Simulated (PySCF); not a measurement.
Species: C₃H₇NSSi₂.
SMILES with atom numbers: `[N:1]#[C:2][Si@H:3]1[CH2:4][SiH2:5][S:6][CH2:7]1`

Definitions: NICS(0) = −σiso at the ring centroid; NICS(1) = −σiso and NICS(1)zz = −σzz at ±1 Å along the ring normal z. Level: GIAO PBE0/pcSseg-1 (PySCF, non-relativistic, gas phase) on the GFN2-xTB geometry, one conformer.

Ring bond lengths (Å), with Mayer bond orders in brackets: Si3–C4 1.902 (0.91), C4–Si5 1.911 (0.89), Si5–S6 2.147 (0.97), S6–C7 1.835 (0.99), C7–Si3 1.906 (0.88).

**Question.** What do the NICS probes read (ppm)?

**Answer.** 
```csv
ring,type,NICS(0),"NICS(1), two faces","NICS(1)zz, two faces",rms pucker (Å),"centre to ring atoms, mean (Å)"
Si3–C4–Si5–S6–C7,5-membered ring with S and 2 Si; formal bonds all single,-6.0,-4.5 / -3.7,-2.6 / -1.6,0.21,1.63
```

**Question.** What do they say, and how far can they be read as aromaticity?

**Answer.** 
- Si3–C4–Si5–S6–C7: mean NICS(1)zz -2.1 ppm, near zero. Si3, C4, Si5, C7 have four or more neighbours; no verdict on aromaticity is drawn.

**Question.** What field does 14.1 T along the ring normal induce along that normal at the first NICS(1) probe listed for ring Si3–C4–Si5–S6–C7, 1 Å off the ring?

**Answer.** NICSzz × B0 = -2.6 ppm × 14.1 T = -37 μT, against the applied field.

**Question.** Give the inner angles of the rings and the Hirshfeld charges of the ring atoms.

**Answer.** 
- Si3–C4–Si5–S6–C7: Si3 103.4° (+0.408 e), C4 109.4° (-0.243 e), Si5 103.6° (+0.327 e), S6 99.3° (-0.097 e), C7 109.9° (-0.159 e); sum 525.5° against 540° for a flat convex ring.

The PBE0/pcSseg-1 NMR shielding run behind this (14 atoms in its input) needed 30 s of wall time on one thread of Arm Neoverse V2, with a peak memory of 0.8 GiB. The host was shared with other jobs.
